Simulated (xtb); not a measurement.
xtb input:

```bash
xtb mol.xyz --gfn 1 --sp --chrg -1 --uhf 1
```
mol.xyz:
```
3

Mg     0.50444722     0.11252104     0.03963548
F     -0.52263950     1.12999855    -1.07573318
F     -0.14995679    -1.28002660     1.02288586
```

Problem. Which total energy does the run end on?

Solution. -11.26312 Eh (GFN1-xTB).
